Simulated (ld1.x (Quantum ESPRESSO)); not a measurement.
# LDA (PZ) TM dataset for Mo, scalar-relativistic all-electron reference.

The input file (ld1.x (Quantum ESPRESSO) 7.5):

```
&input
   title='Mo', zed=42., rel=1, dft='PZ', iswitch=3,
   config='[Kr] 4d5 5s0.5 5p0.5',
   nld=3, rlderiv=2.65, eminld=-7.0, emaxld=5.0, deld=0.02
 /
 &inputp
   pseudotype=2, tm=.true., lloc=-1, rcloc=1.20,
   nlcc=.true., new_core_ps=.true., rcore=0.90,
   file_pseudopw='Mo.UPF', file_wfcaegen='ae.wfc', file_wfcncgen='nc.wfc', file_beta='beta', file_chi='chi'
 /
3
4S  1  0   2.00   0.00  1.30  1.30  0.0
4P  2  1   6.00   0.00  1.40  1.40  0.0
4D  3  2   5.00   0.00  2.45  2.45  0.0
 &test
   configts(1)='4s2 4p6 4d5 5s0.5 5p0.5'
 /
```

Command:

```bash
ld1.x < Mo.in > Mo.out
```

Output (shortened: banner, matrices, multipoles, cross overlaps and the repeated all-electron block are left out):

```
Program LD1 v.7.5
     --------------------------- All-electron run ----------------------------

     Mo
     scalar relativistic calculation

     atomic number is 42.00
     dft =PZ   lsd =0 sic =0 latt =0  beta=0.20 tr2=1.0E-14
     Exchange-correlation= PZ
                           (   1   1   0   0   0   0   0)
     mesh =1229 r(mesh) = 100.71859 a.u. xmin = -7.00 dx = 0.01250
     1 Ry =  13.60569312 eV, c = 137.03599908

     n l     nl                  e(Ry)          e(Ha)          e(eV)
     1 0     1S 1( 2.00)     -1454.9721      -727.4861    -19795.9040
     2 0     2S 1( 2.00)      -205.5868      -102.7934     -2797.1503
     2 1     2P 1( 6.00)      -183.9354       -91.9677     -2502.5680
     3 0     3S 1( 2.00)       -34.9939       -17.4969      -476.1156
     3 1     3P 1( 6.00)       -27.8991       -13.9496      -379.5867
     4 0     4S 1( 2.00)        -4.7864        -2.3932       -65.1229
     4 1     4P 1( 6.00)        -2.8880        -1.4440       -39.2931
     3 2     3D 1(10.00)       -16.3167        -8.1583      -221.9996
     4 2     4D 1( 5.00)        -0.3376        -0.1688        -4.5933
     5 0     5S 1( 0.50)        -0.3536        -0.1768        -4.8115
     5 1     5P 1( 0.50)        -0.1154        -0.0577        -1.5698

     final scf error:  5.5E-15 reached in  33 iterations

     Etot =   -8088.718203 Ry,   -4044.359102 Ha, -110052.617635 eV

     Ekin =    8337.730290 Ry,    4168.865145 Ha,  113440.599667 eV
     Encl =  -19500.315626 Ry,   -9750.157813 Ha, -265315.310210 eV
     Eh   =    3312.227585 Ry,    1656.113793 Ha,   45065.152081 eV
     Exc  =    -238.360453 Ry,    -119.180226 Ha,   -3243.059173 eV

     normalization and overlap integrals

     s(1S/1S) =  1.000000  <r> =   0.0352  <r2> =    0.0017  r(max) =   0.0229
     s(2S/2S) =  1.000000  <r> =   0.1539  <r2> =    0.0279  r(max) =   0.1303
     s(2P/2P) =  1.000000  <r> =   0.1340  <r2> =    0.0219  r(max) =   0.1041
     s(3S/3S) =  1.000000  <r> =   0.4297  <r2> =    0.2116  r(max) =   0.3819
     s(3P/3P) =  1.000000  <r> =   0.4312  <r2> =    0.2165  r(max) =   0.3771
     s(4S/4S) =  1.000000  <r> =   1.1062  <r2> =    1.3892  r(max) =   0.9874
     s(4P/4P) =  1.000000  <r> =   1.2369  <r2> =    1.7590  r(max) =   1.0643
     s(3D/3D) =  1.000000  <r> =   0.4156  <r2> =    0.2078  r(max) =   0.3206
     s(4D/4D) =  1.000000  <r> =   1.9790  <r2> =    4.9328  r(max) =   1.3838
     s(5S/5S) =  1.000000  <r> =   3.5091  <r2> =   14.1687  r(max) =   2.8931
     s(5P/5P) =  1.000000  <r> =   5.0883  <r2> =   30.4721  r(max) =   4.0041

     ------------------------ End of All-electron run ------------------------

     --------------------- Generating NC pseudopotential ---------------------

      Generating local potential from pseudized AE potential:
      Matching radius rcloc =   1.2000

      Local pseudo, rcloc= 1.206 Estimated cut-off energy=    17.05 Ry

      Computing core charge for nlcc:

       r > 0.90 : true rho core
      Core charge pseudized with two Bessel functions
      Integrated core pseudo-charge :   9.00

      Wfc   4S  rcut= 1.300  Using Troullier-Martins method

      Wfc   4P  rcut= 1.401  Using Troullier-Martins method

      Wfc   4D  rcut= 2.429  Using Troullier-Martins method

     ------------------- End of pseudopotential generation -------------------

     Computing logarithmic derivative in   2.63425
     Computing logarithmic derivative in   2.63425
     Computing the partial wave expansion
     R is outside the sphere for l=    0 j= 0.00
     R is outside the sphere for l=    1 j= 0.00
     R is outside the sphere for l=    2 j= 0.00

     ---------------------- Testing the pseudopotential ----------------------

     Mo
     scalar relativistic calculation

     atomic number is 42.00   valence charge is 14.00
     dft =PZ   lsd =0 sic =0 latt =0  beta=0.20 tr2=1.0E-14
     mesh =1229 r(mesh) = 100.71859 xmin = -7.00 dx = 0.01250

     n l     nl             e AE (Ry)        e PS (Ry)    De AE-PS (Ry)
     1 0     4S   1( 2.00)       -4.78645       -4.78649        0.00004
     2 1     4P   1( 6.00)       -2.88799       -2.88802        0.00003
     3 2     4D   1( 5.00)       -0.33760       -0.33760        0.00000
     2 0     5S   1( 0.50)       -0.35364       -0.40684        0.05320  !
     3 1     5P   1( 0.50)       -0.11538       -0.11691        0.00154

     eps = 8.7E-15  iter = 23

     Etot =   -8088.718203 Ry,   -4044.359102 Ha, -110052.617635 eV
     Etotps =  -157.943289 Ry,     -78.971645 Ha,   -2148.927927 eV

     Ekin =      44.406924 Ry,      22.203462 Ha,     604.186980 eV
     Encl =    -296.237373 Ry,    -148.118686 Ha,   -4030.514786 eV
     Ehrt =     111.693435 Ry,      55.846717 Ha,    1519.666596 eV
     Ecxc =     -39.039694 Ry,     -19.519847 Ha,    -531.162094 eV
     (Ecc =     -21.213807 Ry,     -10.606903 Ha,    -288.628547 eV)
     Epseu=      21.233419 Ry,      10.616709 Ha,     288.895377 eV

     ---------------------- End of pseudopotential test ----------------------
```

The potential misses its own reference levels by up to 0.7 eV. ld1.x takes every shell without a wave as core, so the model core holds the 5p, 5s electrons as well and exchange and correlation see them twice. This cancels in the reference configuration, but the file is broken for other ones, and its errors say nothing about a proper core correction.

Generation and configuration tests took about 3.7 s on one core of a shared server CPU.

Transferability test of the new file with ld1.x, input:

```
&input
   title='Mo', zed=42., rel=1, dft='PZ', iswitch=2,
   config='[Kr] 4d5 5s0.5 5p0.5'
 /
 &test
   file_pseudo='Mo.UPF', nconf=10,
   configts(1)='4s2 4p6 4d5 5s0.5 5p0.5',
   configts(2)='4s2 4p6 4d5 5s1 5p0',
   configts(3)='4s2 4p6 4d5 5s0 5p0',
   configts(4)='4s2 4p6 4d4 5s0 5p0',
   configts(5)='4s2 4p6 4d6 5s0 5p0',
   configts(6)='4s2 4p6 4d4 5s1 5p1',
   configts(7)='4s2 4p6 4d5 5s0.5 5p0',
   configts(8)='4s2 4p6 4d5.5 5s0.5 5p0',
   configts(9)='4s2 4p6 4d5 5s0.5 5p0.5', lsdts(9)=1,
   configts(10)='4s2 4p6 4d5 5s1 5p0', lsdts(10)=1
 /
```

```bash
ld1.x < Mo.test.in > Mo.test.out
```

Pseudopotential blocks of its output, shortened (energy terms left out):

```
     ---------------------- Testing the pseudopotential ----------------------

     n l     nl             e AE (Ry)        e PS (Ry)    De AE-PS (Ry)
     1 0     4S   1( 2.00)       -4.78645       -4.78649        0.00004
     2 1     4P   1( 6.00)       -2.88799       -2.88802        0.00003
     3 2     4D   1( 5.00)       -0.33760       -0.33760        0.00000
     2 0     5S   1( 0.50)       -0.35364       -0.40684        0.05320  !
     3 1     5P   1( 0.50)       -0.11538       -0.11691        0.00154

     eps = 1.1E-15  iter = 21

     Etot =   -8088.718203 Ry,   -4044.359102 Ha, -110052.617634 eV
     Etotps =  -157.943287 Ry,     -78.971644 Ha,   -2148.927898 eV

     ---------------------- End of pseudopotential test ----------------------

          ---------------------- Testing the pseudopotential ----------------------

     n l     nl             e AE (Ry)        e PS (Ry)    De AE-PS (Ry)
     1 0     4S   1( 2.00)       -4.73503       -4.71843       -0.01661  !
     2 1     4P   1( 6.00)       -2.83621       -2.82185       -0.01436  !
     3 2     4D   1( 5.00)       -0.28925       -0.28034       -0.00891  !
     2 0     5S   1( 1.00)       -0.31821       -0.36136        0.04316  !
     3 1     5P   1( 0.00)       -0.08560       -0.08863        0.00303

     eps = 4.8E-15  iter = 13

     Etot =   -8088.835692 Ry,   -4044.417846 Ha, -110054.216145 eV
     Etotps =  -158.083877 Ry,     -79.041938 Ha,   -2150.840717 eV
     dEtot_ae =      -0.117488 Ry
     dEtot_ps =      -0.140590 Ry,   Delta E=       0.023101 Ry

     ---------------------- End of pseudopotential test ----------------------

          ---------------------- Testing the pseudopotential ----------------------

     n l     nl             e AE (Ry)        e PS (Ry)    De AE-PS (Ry)
     1 0     4S   1( 2.00)       -5.23795       -5.27982        0.04187  !
     2 1     4P   1( 6.00)       -3.34127       -3.37923        0.03796  !
     3 2     4D   1( 5.00)       -0.78364       -0.81296        0.02932  !
     2 0     5S   1( 0.00)       -0.74605       -0.84606        0.10000  !
     3 1     5P   1( 0.00)       -0.44623       -0.48313        0.03690  !

     eps = 3.0E-15  iter =  9

     Etot =   -8088.307543 Ry,   -4044.153771 Ha, -110047.030311 eV
     Etotps =  -157.487473 Ry,     -78.743737 Ha,   -2142.726235 eV
     dEtot_ae =       0.410661 Ry
     dEtot_ps =       0.455814 Ry,   Delta E=      -0.045153 Ry

     ---------------------- End of pseudopotential test ----------------------

          ---------------------- Testing the pseudopotential ----------------------

     n l     nl             e AE (Ry)        e PS (Ry)    De AE-PS (Ry)
     1 0     4S   1( 2.00)       -6.09087       -6.13864        0.04777  !
     2 1     4P   1( 6.00)       -4.18173       -4.22602        0.04429  !
     3 2     4D   1( 4.00)       -1.54772       -1.58437        0.03666  !
     2 0     5S   1( 0.00)       -1.32339       -1.48858        0.16519  !
     3 1     5P   1( 0.00)       -0.94261       -1.00045        0.05784  !

     eps = 5.6E-15  iter =  8

     Etot =   -8087.153416 Ry,   -4043.576708 Ha, -110031.327610 eV
     Etotps =  -156.299858 Ry,     -78.149929 Ha,   -2126.567903 eV
     dEtot_ae =       1.564788 Ry
     dEtot_ps =       1.643429 Ry,   Delta E=      -0.078641 Ry

     ---------------------- End of pseudopotential test ----------------------

          ---------------------- Testing the pseudopotential ----------------------

     n l     nl             e AE (Ry)        e PS (Ry)    De AE-PS (Ry)
     1 0     4S   1( 2.00)       -4.58090       -4.60743        0.02652  !
     2 1     4P   1( 6.00)       -2.68908       -2.71202        0.02294  !
     3 2     4D   1( 6.00)       -0.18506       -0.19971        0.01465  !
     2 0     5S   1( 0.00)       -0.27344       -0.32802        0.05458  !
     3 1     5P   1( 0.00)       -0.06361       -0.07604        0.01244  !

     eps = 5.6E-16  iter = 10

     Etot =   -8088.775310 Ry,   -4044.387655 Ha, -110053.394612 eV
     Etotps =  -157.977997 Ry,     -78.988999 Ha,   -2149.400149 eV
     dEtot_ae =      -0.057107 Ry
     dEtot_ps =      -0.034710 Ry,   Delta E=      -0.022397 Ry

     ---------------------- End of pseudopotential test ----------------------

          ---------------------- Testing the pseudopotential ----------------------

     n l     nl             e AE (Ry)        e PS (Ry)    De AE-PS (Ry)
     1 0     4S   1( 2.00)       -5.03371       -4.99623       -0.03747  !
     2 1     4P   1( 6.00)       -3.12496       -3.09295       -0.03202  !
     3 2     4D   1( 4.00)       -0.51885       -0.49871       -0.02014  !
     2 0     5S   1( 1.00)       -0.43704       -0.49121        0.05417  !
     3 1     5P   1( 1.00)       -0.16366       -0.15829       -0.00537  !

     eps = 1.9E-15  iter = 20

     Etot =   -8088.559369 Ry,   -4044.279684 Ha, -110050.456579 eV
     Etotps =  -157.819843 Ry,     -78.909921 Ha,   -2147.248348 eV
     dEtot_ae =       0.158835 Ry
     dEtot_ps =       0.123445 Ry,   Delta E=       0.035390 Ry

     ---------------------- End of pseudopotential test ----------------------

          ---------------------- Testing the pseudopotential ----------------------

     n l     nl             e AE (Ry)        e PS (Ry)    De AE-PS (Ry)
     1 0     4S   1( 2.00)       -4.97504       -4.98278        0.00774  !
     2 1     4P   1( 6.00)       -3.07739       -3.08499        0.00759  !
     3 2     4D   1( 5.00)       -0.52650       -0.53385        0.00734  !
     2 0     5S   1( 0.50)       -0.52629       -0.59279        0.06650  !
     3 1     5P   1( 0.00)       -0.25914       -0.27533        0.01619  !

     eps = 5.9E-15  iter = 12

     Etot =   -8088.625224 Ry,   -4044.312612 Ha, -110051.352582 eV
     Etotps =  -157.846240 Ry,     -78.923120 Ha,   -2147.607505 eV
     dEtot_ae =       0.092980 Ry
     dEtot_ps =       0.097047 Ry,   Delta E=      -0.004067 Ry

     ---------------------- End of pseudopotential test ----------------------

          ---------------------- Testing the pseudopotential ----------------------

     n l     nl             e AE (Ry)        e PS (Ry)    De AE-PS (Ry)
     1 0     4S   1( 2.00)       -4.65213       -4.65865        0.00652  !
     2 1     4P   1( 6.00)       -2.75713       -2.76282        0.00570  !
     3 2     4D   1( 5.50)       -0.23275       -0.23665        0.00390
     2 0     5S   1( 0.50)       -0.29418       -0.34312        0.04895  !
     3 1     5P   1( 0.00)       -0.07351       -0.08152        0.00801  !

     eps = 8.9E-15  iter = 23

     Etot =   -8088.812929 Ry,   -4044.406465 Ha, -110053.906447 eV
     Etotps =  -158.036850 Ry,     -79.018425 Ha,   -2150.200889 eV
     dEtot_ae =      -0.094726 Ry
     dEtot_ps =      -0.093563 Ry,   Delta E=      -0.001163 Ry

     ---------------------- End of pseudopotential test ----------------------

          ---------------------- Testing the pseudopotential ----------------------

     n l     nl             e AE (Ry)        e PS (Ry)    De AE-PS (Ry)
     1 0     4S   1( 1.00)       -4.82046       -4.81850       -0.00196
     2 1     4P   1( 3.00)       -2.92941       -2.92832       -0.00109
     3 2     4D   1( 5.00)       -0.38840       -0.38857        0.00018
     2 0     5S   1( 0.50)       -0.38887       -0.43655        0.04768  !
     3 1     5P   1( 0.50)       -0.13404       -0.13275       -0.00128
     1 0     4S   2( 1.00)       -4.64234       -4.63705       -0.00530  !
     2 1     4P   2( 3.00)       -2.73499       -2.72977       -0.00522  !
     3 2     4D   2( 0.00)       -0.17441       -0.18272        0.00831  !
     2 0     5S   2( 0.00)       -0.22439       -0.29170        0.06732  !
     3 1     5P   2( 0.00)       -0.04078       -0.05302        0.01224  !

     eps = 3.0E-15  iter = 24

     Etot =   -8088.997763 Ry,   -4044.498881 Ha, -110056.421236 eV
     Etotps =  -158.219174 Ry,     -79.109587 Ha,   -2152.681534 eV
     dEtot_ae =      -0.279560 Ry
     dEtot_ps =      -0.275887 Ry,   Delta E=      -0.003672 Ry

     ---------------------- End of pseudopotential test ----------------------

          ---------------------- Testing the pseudopotential ----------------------

     n l     nl             e AE (Ry)        e PS (Ry)    De AE-PS (Ry)
     1 0     4S   1( 1.00)       -4.76976       -4.75018       -0.01957  !
     2 1     4P   1( 3.00)       -2.87852       -2.86199       -0.01653  !
     3 2     4D   1( 5.00)       -0.34200       -0.33223       -0.00978  !
     2 0     5S   1( 1.00)       -0.35557       -0.39342        0.03785  !
     3 1     5P   1( 0.00)       -0.10433       -0.10392       -0.00042
     1 0     4S   2( 1.00)       -4.59265       -4.57020       -0.02245  !
     2 1     4P   2( 3.00)       -2.68471       -2.66467       -0.02004  !
     3 2     4D   2( 0.00)       -0.12641       -0.12687        0.00045
     2 0     5S   2( 0.00)       -0.19007       -0.24709        0.05702  !
     3 1     5P   2( 0.00)       -0.01706       -0.00512       -0.01195  !

     eps = 1.8E-15  iter = 17

     Etot =   -8089.124077 Ry,   -4044.562038 Ha, -110058.139824 eV
     Etotps =  -158.367431 Ry,     -79.183716 Ha,   -2154.698673 eV
     dEtot_ae =      -0.405873 Ry
     dEtot_ps =      -0.424144 Ry,   Delta E=       0.018271 Ry

     ---------------------- End of pseudopotential test ----------------------
```
